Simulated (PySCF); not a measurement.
**Computed structure and properties of [Sm(NCS)2]+**

System: [Sm(NCS)2]+ (singlet in the valence; each metal's 4f electrons, 5 of them, lie in its core potential, out of spins and levels); start: template (C2v). Method: PySCF 2.14.0, RKS PBE0, Sm lcecp-1-SVP with ECP51, N def2-SVP, C def2-SVP, S def2-SVP; non-relativistic Hamiltonian with scalar-relativistic core potentials where named; density fitting; no spin-orbit coupling.

Input of the relaxation:

```python
mol = gto.M(atom='''
Sm     0.00000    -0.00000    -0.73714
N      2.17100    -0.00000     0.23446
C      3.25720    -0.00000     0.72056
S      4.72670    -0.00000     1.37816
N     -2.17100     0.00000     0.23446
C     -3.25720     0.00000     0.72056
S     -4.72670     0.00000     1.37816''',
    basis={'Sm': 'lcecp-1-SVP', 'N': 'def2-SVP', 'C': 'def2-SVP', 'S': 'def2-SVP'},
    ecp={'Sm': 'lcecp-1-SVP'},
    charge=1, spin=0)
mf = dft.RKS(mol, xc='PBE0')
mf.grids.atom_grid = (50, 194)  # f atoms: unpruned, at least (60, 302)
mf = mf.density_fit()  # fitting sets: Sm AutoAux, N def2-universal-JKFIT, C def2-universal-JKFIT, S def2-universal-JKFIT
mf.conv_tol = 1e-08; mf.max_cycle = 55
mf.kernel(dm0)  # dm0: converged density of the start geometry
# quasi-Newton relaxation in Cartesian coordinates to a largest gradient under 0.00045 Eh/bohr, steps kept in the point group
```

Run from Python with OMP_NUM_THREADS=2; the lines above give its settings. Where DIIS fails, smearing, a level shift and second-order steps follow.
It took 110 s on 2 threads of Arm Neoverse V1, on a shared host, from the converged density of the start.

Course of the relaxation:

```csv
step,energy above end (eV),largest force component within the symmetry (eV/Å)
0,1.1183,4.393
1,0.5226,1.900
2,0.2105,1.322
3,0.1602,0.477
4,0.1160,0.544
5,0.0524,0.570
6,0.0310,0.238
7,0.0255,0.208
11,0.0051,0.319
12,0.0039,0.285
13,0.0012,0.078
14,0.0005,0.079
15,0.0000,0.028
16,0.0000,0.009
```
(The steps between are left out.)

Relaxed geometry (C2v):

```xyz
7

Sm    0.0000    0.0000   -1.2536
N     1.7301    0.0000   -0.0255
C     2.6362    0.0000    0.7926
S     3.7997    0.0000    1.8244
N    -1.7301    0.0000   -0.0255
C    -2.6362    0.0000    0.7926
S    -3.7997    0.0000    1.8244
```

| contact | Å |
| --- | --- |
| Sm1–N2 (NCS) | 2.122 |
| Sm1–N5 (NCS) | 2.122 |

On the finer grid (75, 302):

```yaml
HOMO: -10.95 eV
LUMO: -7.00 eV
Dipole_about_the_centre_of_mass: 7.16 D
Set_of_Mulliken_populations_of_Sm1_outside_the_core_potential: s 2.14, p 6.12, d 1.22, f 0.06
D3_BJ_dispersion_energy_not_in_the_energies: -0.203 eV
```

```tsv
atom	Mulliken (e)	Löwdin (e)	spin (e)
Sm1	1.45	1.20	0.00
N2	-0.34	-0.26	0.00
C3	0.07	-0.07	0.00
S4	0.04	0.24	0.00
N5	-0.34	-0.26	0.00
C6	0.07	-0.07	0.00
S7	0.04	0.24	0.00
```

The 4f levels lie in the core potential and are missing. Their spin isn't counted.

On the grid (50, 194), as all that follows. Harmonic modes: a minimum within the noise of the softest modes; lowest 26 cm⁻¹ (negative: unstable), highest 2051 cm⁻¹, zero-point energy 0.583 eV.

Taking off one NCS (charge -1, singlet; the rest: singlet) in vacuum, both parts rigid, costs 12.75 eV; the small basis without counterpoise inflates it. Most of it is the attraction of opposite charges; other ways to part are cheaper, and one spin state was tried for the rest.

Rigid scan of NCS along the line from its metal:

```json
{"distance to N2 (Å)": "1.82", "energy (eV)": "1.300"}
{"distance to N2 (Å)": "1.92", "energy (eV)": "0.502"}
{"distance to N2 (Å)": "2.02", "energy (eV)": "0.109"}
{"distance to N2 (Å)": "2.12", "energy (eV)": "0.000"}
{"distance to N2 (Å)": "2.22", "energy (eV)": "0.084"}
{"distance to N2 (Å)": "2.32", "energy (eV)": "0.294"}
{"distance to N2 (Å)": "2.52", "energy (eV)": "0.923"}
{"distance to N2 (Å)": "2.82", "energy (eV)": "2.014"}
{"distance to N2 (Å)": "3.22", "energy (eV)": "3.293"}
{"distance to N2 (Å)": "3.72", "energy (eV)": "4.380"}
```

One start shape was tried, so this needn't be the lowest isomer.

An lcecp potential fixes the number of 4f electrons, so in runs with it no electron can move into or out of that shell.
